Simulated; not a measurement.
`OC(Cl)I` + H₂ → `ClCI` + H₂O at 298.15 K and 1 bar (hydrogenolysis of a C–O bond).

Computed with an electronic-structure code on PBE0-D4/def2-TZVP structures; ΔE is electronic, products minus reactants. CCSD(T)/CBS adds triple-zeta CCSD(T) − MP2 to the extrapolated MP2 energy (def2 sets, frozen cores). This one scheme is used for every species. Elements past krypton have def2 core potentials. For I outer-core shells are correlated without core-valence functions, which leaves a few kJ/mol of doubt a bond. Each species was taken in one conformer, which may not be the lowest.

| species | CCSD(T)/CBS energy (Eh) | H − E (kJ/mol) | S (J/(mol·K)) |
| --- | --- | --- | --- |
| `OC(Cl)I` | -871.63413 | 102.1 | 318.5 |
| H₂ | -1.17544 | 35.1 | 130.4 |
| `ClCI` | -796.46468 | 87.0 | 295.6 |
| H₂O | -76.37941 | 66.4 | 188.7 |

H − E and S are ideal-gas, rigid-rotor, harmonic terms from PBE0-D4/def2-TZVP, for one conformer and one mirror image of each species. For small species the MP2-based limit differs from directly extrapolated CCSD(T) by up to some mEh (0.8 for H₂); such offsets cancel only in part. 1 Eh = 2625.50 kJ/mol, R = 8.31446 J/(mol·K).

Task: By hand: ΔE, ΔH, ΔS and ΔG.

Result: ΔE = (-796.46468) + (-76.37941) − (-871.63413) − (-1.17544) = -0.03452 Eh = -90.6 kJ/mol. Δ(H − E) = 87.0 + 66.4 − 102.1 − 35.1 = 16.2, so ΔH = -74.4 kJ/mol. ΔS = 295.6 + 188.7 − 318.5 − 130.4 = 35.4 J/(mol·K). ΔG = -74.4 − 298.15 × (35.4)/1000 = -85.0 kJ/mol.

Task: By hand: the equilibrium constant, and the temperature at which ΔG would vanish if ΔH and ΔS stayed fixed.

Result: log₁₀ K = −ΔG/(RT ln 10) = 14.9. ΔH and −TΔS have one sign here, so there is no such temperature.

ΔH outweighs TΔS. A doubt of 5 kJ/mol in ΔE shifts log₁₀ K by 0.9 here. Other conformers and mirror images would add mixing entropy, several J/(mol·K) or more a flexible species. These are equilibria of isolated gas molecules and say nothing of rates. Largest T1 diagnostic: 0.010 (customary marks: 0.02 for closed shells, 0.045 for open ones).

Wall times of runs on species here (2 to 6 atoms): PBE0-D4/def2-TZVP relaxation (4 runs), 0.15 to 36 s each; PBE0-D4/def2-TZVP vibrational analysis (4 runs), 0.15 s to 2 min each. They ran on 2 to 4 threads of Arm Neoverse V1 (where recorded). Some hosts were shared, and the program was a development build.
